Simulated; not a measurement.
Values are calculated unless marked as measured or tabulated.
Initial-state core-level shifts of neutral copernicium when its valence configuration changes from [Rn] 5f14 6d10 7s2. Code: a radial shooting solver on a logarithmic mesh with Libxc functionals. Model: Dirac Kohn-Sham, PBE, spin-unpolarised, spherical densities, point nucleus; open shells are shared between the two j in proportion to 2j + 1. Shifts are changes of the shell-averaged eigenvalues in eV (positive: less bound).

valence,1s,3p,5p,6s
5f13 6d10 7s2 7p1,-12.715,-14.255,-12.669,-8.709
5f14 6d10 7s1 7p1,-2.625,-2.551,-2.562,-2.561
5f13.5 6d10 7s2 7p0.5,-6.352,-7.110,-6.341,-4.382
5f14 6d9.5 7s2 7p0.5,-2.235,-2.271,-2.258,-2.239
5f14 6d8 7s2 7p2,-8.502,-8.673,-8.594,-8.475
5f14 6d9 7s2 7p1,-4.361,-4.439,-4.408,-4.363
5f13 6d8 7s2 7p3,-21.202,-22.952,-21.228,-17.065
5f14 6d10 7s1.5 7p0.5,-1.390,-1.353,-1.359,-1.359
5f14 6d10 7p2,-4.858,-4.713,-4.733,-4.726

Run times: 10 timed runs behind this took 0.26 to 0.51 s of wall time each (median 0.29 s), on one thread (processor not recorded).
